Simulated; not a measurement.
## Nudged elastic band run: CH$_{5}$ClFNOSi

input.yaml

```yaml
crystal:
  periodic: [false, false, false]
  atoms:
    - { symbol: C, position_ang: [-1.582003, -0.241867, -0.133293] }
    - { symbol: "N", position_ang: [-0.407372, 0.637516, -0.321883] }
    - { symbol: Si, position_ang: [1.193801, 0.322123, 0.303105] }
    - { symbol: O, position_ang: [1.723889, -1.28893, 0.005776] }
    - { symbol: F, position_ang: [2.18997, 1.503394, -0.422862] }
    - { symbol: Cl, position_ang: [1.457905, 0.505267, 2.455984] }
    - { symbol: H, position_ang: [-1.240777, -1.273302, 0.050237] }
    - { symbol: H, position_ang: [-2.213455, 0.071362, 0.719352] }
    - { symbol: H, position_ang: [-2.197941, -0.247587, -1.049069] }
    - { symbol: H, position_ang: [-0.605823, 1.576494, -0.666872] }
    - { symbol: H, position_ang: [1.747308, -1.621469, -0.919775] }
basis:
  gaussian: { orbitals: "6-31G" }
hamiltonian:
  xc: revpbe
neb:
  order_check: false
  images: 5
  f_tol: 0.03
  max_iterations: 60
  final_atoms:
    - { symbol: C, position_ang: [-1.57449355, -0.25834253, -0.1888638] }
    - { symbol: "N", position_ang: [-0.38549801, 0.58945916, -0.42532887] }
    - { symbol: Si, position_ang: [1.17736977, 0.35913874, 0.32218833] }
    - { symbol: O, position_ang: [1.71137342, -1.27664581, 0.26915647] }
    - { symbol: F, position_ang: [2.21990244, 1.43481904, -0.49708459] }
    - { symbol: Cl, position_ang: [1.32660496, 0.82389595, 2.44338561] }
    - { symbol: H, position_ang: [-2.14432075, -0.37550173, -1.12681917] }
    - { symbol: H, position_ang: [-1.25047576, -1.25995266, 0.13662665] }
    - { symbol: H, position_ang: [-2.24511727, 0.15829075, 0.58624195] }
    - { symbol: H, position_ang: [-0.55870068, 1.47648146, -0.8978497] }
    - { symbol: H, position_ang: [1.78885744, -1.72864136, -0.60095289] }
  initial_path:
    images:
      - { positions_ang: [[-1.582003, -0.241867, -0.133293], [-0.407372, 0.637516, -0.321883], [1.193801, 0.322123, 0.303105], [1.723889, -1.28893, 0.005776], [2.18997, 1.503394, -0.422862], [1.457905, 0.505267, 2.455984], [-1.240777, -1.273302, 0.050237], [-2.213455, 0.071362, 0.719352], [-2.197941, -0.247587, -1.049069], [-0.605823, 1.576494, -0.666872], [1.747308, -1.621469, -0.919775]] }
      - { positions_ang: [[-1.53985353, -0.26880265, -0.15435405], [-0.36734286, 0.56442337, -0.40810766], [1.17162839, 0.3349276, 0.29342305], [1.72446692, -1.2570671, 0.07680848], [2.20022145, 1.42925996, -0.43832127], [1.27536749, 0.63738615, 2.38010603], [-1.42043739, -1.18943841, -0.26802061], [-1.90919403, -0.20900614, 0.74444146], [-2.22402011, -0.02507634, -0.69888865], [-0.57002746, 1.5211004, -0.67175631], [1.72469315, -1.59470583, -0.83463046]] }
      - { positions_ang: [[-1.49770406, -0.2957383, -0.17541511], [-0.32731373, 0.49133074, -0.49433232], [1.14945577, 0.3477322, 0.2837411], [1.72504485, -1.22520421, 0.14784096], [2.2104729, 1.35512593, -0.45378054], [1.09282998, 0.76950529, 2.30422807], [-1.60009778, -1.10557482, -0.58627822], [-1.60493307, -0.48937427, 0.76953092], [-2.25009923, 0.19743432, -0.3487083], [-0.53423192, 1.46570679, -0.67664062], [1.70207829, -1.56794266, -0.74948593]] }
      - { positions_ang: [[-1.45555459, -0.32267395, -0.19647616], [-0.28728459, 0.4182381, -0.58055698], [1.12728316, 0.3605368, 0.27405914], [1.72562277, -1.19334131, 0.21887345], [2.22072435, 1.28099189, -0.46923982], [0.91029247, 0.90162444, 2.2283501], [-1.77975817, -1.02171123, -0.90453582], [-1.3006721, -0.76974241, 0.79462038], [-2.27617834, 0.41994498, 0.00147204], [-0.49843639, 1.41031319, -0.68152494], [1.67946344, -1.5411795, -0.66434139]] }
      - { positions_ang: [[-1.49520091, -0.30123015, -0.1939387], [-0.3200224, 0.47531179, -0.52881428], [1.14397869, 0.36007078, 0.29010221], [1.72087298, -1.22110948, 0.23563445], [2.22045038, 1.33226761, -0.47852141], [1.0490633, 0.87571494, 2.3000286], [-1.90127903, -0.80630806, -0.97863027], [-1.28393999, -0.93314583, 0.57528913], [-2.26582465, 0.3327269, 0.19639535], [-0.51852449, 1.43236928, -0.75363319], [1.71592811, -1.60366678, -0.64321189]] }
      - { positions_ang: [[-1.53484723, -0.27978634, -0.19140125], [-0.35276021, 0.53238548, -0.47707157], [1.16067423, 0.35960476, 0.30614527], [1.7161232, -1.24887765, 0.25239546], [2.22017641, 1.38354332, -0.487803], [1.18783413, 0.84980544, 2.37170711], [-2.02279989, -0.5909049, -1.05272472], [-1.26720788, -1.09654924, 0.35595789], [-2.25547096, 0.24550883, 0.39131865], [-0.53861258, 1.45442537, -0.82574145], [1.75239278, -1.66615407, -0.62208239]] }
      - { positions_ang: [[-1.57449355, -0.25834253, -0.1888638], [-0.38549801, 0.58945916, -0.42532887], [1.17736977, 0.35913874, 0.32218833], [1.71137342, -1.27664581, 0.26915647], [2.21990244, 1.43481904, -0.49708459], [1.32660496, 0.82389595, 2.44338561], [-2.14432075, -0.37550173, -1.12681917], [-1.25047576, -1.25995266, 0.13662665], [-2.24511727, 0.15829075, 0.58624195], [-0.55870068, 1.47648146, -0.8978497], [1.78885744, -1.72864136, -0.60095289]] }
```

Command:

```bash
$ dft run input.yaml --threads 1 --pin off --max-ram 2048MiB --backend cpu --events-out ev --progress --plain --runs-dir out
```

Output, in part (warnings, iteration lines, the closing report on the highest movable image, with atoms numbered from 0):

```
NEB end point (image 0): max|allowed force component| = 5.859e-3 eV/Å (the criterion of neb.relax_end_points is 1.000e-2)
NEB end point (image 6): max|allowed force component| = 8.088e-3 eV/Å (the criterion of neb.relax_end_points is 1.000e-2)
NEB iter   1: max|band force component| = 9.630e0 eV/Å  barrier→ = 2.7034 eV  barrier← = 2.7034 eV  Δτ_max = 0.1982 Å  (178 SCF iters)
NEB iter   2: max|band force component| = 1.625e0 eV/Å  barrier→ = 0.3256 eV  barrier← = 0.3256 eV  Δτ_max = 0.1981 Å  (138 SCF iters)
NEB iter   3: max|band force component| = 5.987e-1 eV/Å  barrier→ = 0.0834 eV  barrier← = 0.0834 eV  Δτ_max = 0.1145 Å  (138 SCF iters)
NEB iter   4: max|band force component| = 2.405e-1 eV/Å  barrier→ = 0.0428 eV  barrier← = 0.0428 eV  CI = image 3  Δτ_max = 0.1397 Å  (141 SCF iters)
NEB iter   5: max|band force component| = 1.680e-1 eV/Å  barrier→ = 0.0349 eV  barrier← = 0.0349 eV  CI = image 3  Δτ_max = 0.0378 Å  (132 SCF iters)
NEB iter   6: max|band force component| = 5.512e-2 eV/Å  barrier→ = 0.0319 eV  barrier← = 0.0319 eV  CI = image 3  Δτ_max = 0.0597 Å  (127 SCF iters)
NEB iter   7: max|band force component| = 5.068e-2 eV/Å  barrier→ = 0.0312 eV  barrier← = 0.0312 eV  CI = image 3  Δτ_max = 0.0429 Å  (132 SCF iters)
NEB iter   8: max|band force component| = 3.356e-2 eV/Å  barrier→ = 0.0308 eV  barrier← = 0.0308 eV  CI = image 3  Δτ_max = 0.0532 Å  (129 SCF iters)
NEB iter   9: max|band force component| = 2.976e-2 eV/Å  barrier→ = 0.0306 eV  barrier← = 0.0305 eV  CI = image 3  Δτ_max = 0.0000 Å  (268 SCF iters)
Total energy: -27765.99768040 eV, -1020.3815942856 hartree
Atom 0 at    -1.601858    -0.226796    -0.111807 Å, force    -0.009613    -0.003257     0.000785 eV/Å
Atom 1 at    -0.390883     0.571757    -0.407016 Å, force    -0.011854     0.011786    -0.008507 eV/Å
Atom 2 at     1.186199     0.318016     0.296529 Å, force     0.000115    -0.007178     0.006524 eV/Å
Atom 3 at     1.843259    -1.263835     0.107809 Å, force     0.010935     0.004640     0.001097 eV/Å
Atom 4 at     2.171093     1.510064    -0.429065 Å, force     0.007996    -0.001541    -0.000252 eV/Å
Atom 5 at     1.251609     0.569270     2.453101 Å, force     0.000875    -0.003554     0.001085 eV/Å
Atom 6 at    -1.578828    -1.210802    -0.614865 Å, force    -0.000596    -0.000753    -0.001113 eV/Å
Atom 7 at    -1.718280    -0.391245     0.973992 Å, force     0.004246     0.001695     0.001053 eV/Å
Atom 8 at    -2.490891     0.319627    -0.463936 Å, force     0.000661     0.001551     0.001528 eV/Å
Atom 9 at    -0.518293     1.397054    -0.989560 Å, force    -0.002720    -0.003681    -0.003365 eV/Å
Atom 10 at     1.912373    -1.650107    -0.794481 Å, force    -0.000045     0.000293     0.001164 eV/Å
Dipole moment:    -0.678133    -0.193936    -0.729542 e Å
```

The run converged. A vibrational analysis at the climbing image gives one clearly imaginary mode, 117i cm⁻¹: a first-order saddle point. Limits of this set-up: no polarisation functions.

Final band (atoms are numbered from 1 in the order of the input):

```json
{"image": "0", "path coordinate (Å)": "0.00", "energy (kJ/mol)": "0.0", "dihedral H9–C1–N2–Si3 (°)": "-143"}
{"image": "1", "path coordinate (Å)": "0.49", "energy (kJ/mol)": "0.8", "dihedral H9–C1–N2–Si3 (°)": "-161"}
{"image": "2", "path coordinate (Å)": "0.99", "energy (kJ/mol)": "2.4", "dihedral H9–C1–N2–Si3 (°)": "-179"}
{"image": "3", "path coordinate (Å)": "1.48", "energy (kJ/mol)": "2.9", "dihedral H9–C1–N2–Si3 (°)": "164"}
{"image": "4", "path coordinate (Å)": "2.23", "energy (kJ/mol)": "2.0", "dihedral H9–C1–N2–Si3 (°)": "137"}
{"image": "5", "path coordinate (Å)": "2.98", "energy (kJ/mol)": "1.0", "dihedral H9–C1–N2–Si3 (°)": "114"}
{"image": "6", "path coordinate (Å)": "3.74", "energy (kJ/mol)": "0.0", "dihedral H9–C1–N2–Si3 (°)": "95"}
```

The run took 2.7 min on 1 thread of Arm Neoverse V2, on a shared host, peak memory 0.13 GiB.
